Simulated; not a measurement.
`C[O][Mo]([CH3])(=[O])=[S]`, one more setting.

```yaml
crystal:
  periodic: [false, false, false]
  atoms:
    - {symbol: C, position_ang: [-1.120720, -0.757792, 2.555104]}
    - {symbol: O, position_ang: [0.099500, -0.179055, 1.429641]}
    - {symbol: Mo, position_ang: [0.340353, 1.137286, -0.434615]}
    - {symbol: C, position_ang: [1.183078, -0.379254, -2.399393]}
    - {symbol: O, position_ang: [1.804019, 2.614061, -0.217282]}
    - {symbol: S, position_ang: [-1.940254, 2.174143, -1.268016]}
    - {symbol: H, position_ang: [-0.896034, -2.084142, 2.791433]}
    - {symbol: H, position_ang: [-2.376057, -0.592211, 2.042455]}
    - {symbol: H, position_ang: [-1.012134, -0.073867, 3.732399]}
    - {symbol: H, position_ang: [1.377161, 0.363947, -3.526602]}
    - {symbol: H, position_ang: [0.265072, -1.357859, -2.650869]}
    - {symbol: H, position_ang: [2.372017, -0.934131, -2.011757]}
basis:
  gaussian: {orbitals: STO-3G}
hamiltonian: {xc: {name: RPBE}}
accuracy: high
scf: {lower_state_search: off}
output: {forces: true}
```

```sh
$ dft run in.yaml --threads 4 --pin off --events-out ev --progress --plain --max-ram 11315MiB
```

Output, abridged:

```
Functional definition: RPBE
1261 factors; integrals over basis functions are off by at most 1.6e-8 eV
mean field evaluation 1: about -123999.3753 eV, gradient 1.0e2 eV
mean field evaluation 2: about -123546.8573 eV, gradient 2.2e2 eV
mean field evaluation 4: about -123971.6848 eV, gradient 1.1e2 eV
mean field evaluation 8: about -124036.7766 eV, gradient 1.3e0 eV
mean field evaluation 16: about -124036.5337 eV, gradient 1.5e-8 eV
mean field -124036.53367321 eV, -4558.2585375083 hartree, gradient 2.1e-8 eV, S^2 0.000000; 0 other end points of the search recorded, 0 dependent functions left out
reference -124036.53367655 eV, -4558.2585376309 hartree; 46, 46 occupied and 16, 16 virtual orbitals, 1261 factors
Total energy: -124036.53367655 eV, -4558.2585376309 hartree
Atom 0 at    -1.120720    -0.757792     2.555104 Å, force    -0.512566     0.378424    -0.519002 eV/Å
Atom 1 at     0.099500    -0.179055     1.429641 Å, force    -1.634612     1.148570    -0.848126 eV/Å
Atom 2 at     0.340353     1.137286    -0.434615 Å, force     0.924618     4.501522     0.659858 eV/Å
Atom 3 at     1.183078    -0.379254    -2.399393 Å, force     0.285187    -0.260443    -0.334727 eV/Å
Atom 4 at     1.804019     2.614061    -0.217282 Å, force    -7.334982    -7.366961    -1.010737 eV/Å
Atom 5 at    -1.940254     2.174143    -1.268016 Å, force     6.272374    -2.761105     2.265196 eV/Å
Atom 6 at    -0.896034    -2.084142     2.791433 Å, force    -0.655213     4.857517    -1.013474 eV/Å
Atom 7 at    -2.376057    -0.592211     2.042455 Å, force     4.460754    -0.608770     1.873790 eV/Å
Atom 8 at    -1.012134    -0.073867     3.732399 Å, force    -0.291014    -2.380804    -4.324001 eV/Å
Atom 9 at     1.377161     0.363947    -3.526602 Å, force    -0.661929    -2.887529     4.071468 eV/Å
Atom 10 at     0.265072    -1.357859    -2.650869 Å, force     3.503345     3.495541     0.800810 eV/Å
Atom 11 at     2.372017    -0.934131    -2.011757 Å, force    -4.355962     1.884037    -1.621056 eV/Å
Dipole moment:    -0.223504    -0.266106     0.396858 e Å
Checks for a lower state left out: stability, starts, cluster_reference, orbital_swaps, neighbouring_geometries, increment
```

Hardware: 4 threads of an Arm Neoverse V2 on a shared host. Wall time 2.5 s, peak host memory 0.14 GiB.
